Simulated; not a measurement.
Reactions of C2H5BClF (`BCC(F)Cl`).

Calculated with an electronic-structure code (gas phase, PBE0-D4/def2-TZVP geometries, no zero-point term in ΔE). CCSD(T)/CBS is the MP2 limit (def2-TZVPP, def2-QZVPP) plus CCSD(T) − MP2 in def2-TZVPP, frozen cores. This one scheme is used for every species. DFT in def2-TZVPP. B3LYP here is the variant with VWN-RPA as its local correlation; programs differ in this. Elements past krypton have def2 core potentials. For Br, Ge, Se, Te outer-core shells are correlated without core-valence functions, which leaves a few kJ/mol of doubt a bond. Scalar relativity is left out up to krypton. Each species was taken in one conformer, which may not be the lowest.

```tsv
reaction	HF/CBS(def2) (kJ/mol)	r2SCAN-D4 (kJ/mol)	B2PLYP (kJ/mol)	B3LYP-D4 (kJ/mol)
`BCC(F)Cl` + `[SiH3]N[SiH2]Cl` → `BN([SiH3])[SiH2]Cl` + `CC(F)Cl`	-113	-119	-120	-122
`BCC(F)Cl` + `[CH3][AlH][OH]` → `B[O][AlH][CH3]` + `CC(F)Cl`	-157	-144	-148	-148
`BCC(F)Cl` + `N=C[SeH]` → `BC/N=C/[SeH]` + `FCCl`	37	40	36	34
`BCC(F)Cl` + H₂O → `OC(F)Cl` + `BC`	1	1	5	4
`BCC(F)Cl` + H₂Te → `FC(Cl)[TeH]` + `BC`	49	31	31	28
`BCC(F)Cl` + `[NH2][GeH3]` → `B[NH][GeH3]` + `CC(F)Cl`	-145	-148	-152	-151
`BCC(F)Cl` + `[CH3][GeH3]` → `B[CH2][GeH3]` + `CC(F)Cl`	-15	-23	-21	-21
`BCC(F)Cl` + SiH₄ → `FC(Cl)C[SiH3]` + BH₃	21	23	21	21
`BCC(F)Cl` + `[NH2][GeH3]` → `BC[NH][GeH3]` + `FCCl`	88	64	69	64
`BCC(F)Cl` + HBr → `BCC(F)Br` + HCl	3	-2	-2	-2
```

(1) Give the CCSD(T)/CBS values in the same order. (An estimate is asked.)

Largest T1 diagnostic: 0.013, for `B[O][AlH][CH3]`.

Results:

(1) The program gave: -121, -141, 41, 18, 30, -148, -22, 18, 73, -3 kJ/mol.

Wall times of runs on species here (2 to 12 atoms): PBE0-D4/def2-TZVPP single point (25 runs), 0.2 to 3.7 s each; r2SCAN-D4/def2-TZVPP single point (25 runs), 0.45 to 6.5 s each; MP2/def2-QZVPP single point (17 runs), 8.5 to 32 s each; PBE0-D4/def2-TZVP vibrational analysis (21 runs), 0.8 s to 2.8 min each. They ran on 2 to 4 threads of various AMD EPYC and Arm Neoverse processors (where recorded). Some hosts were shared, and the program was a development build.
